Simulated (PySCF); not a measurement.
Excitations are Tamm–Dancoff values on a coarser integration grid. The basis has no diffuse functions, so Rydberg states are missing or too high.

Species: decaborane(14), B10H14 (charge 0, multiplicity 1).

### Question
Estimate the dipole moment, brightest of the four lowest singlets (TDA) and HOMO–LUMO gap that ωB97X-D3(BJ)/def2-SVP // B3LYP-D3(BJ)/def2-SVP (PySCF 2.14.0) returns for this input.

### Answer

```json
{
 "dipole_moment": "3.36 D",
 "brightest of the four lowest singlets (TDA)": "5.21 eV",
 "HOMO–LUMO gap": "9.90 eV"
}
```
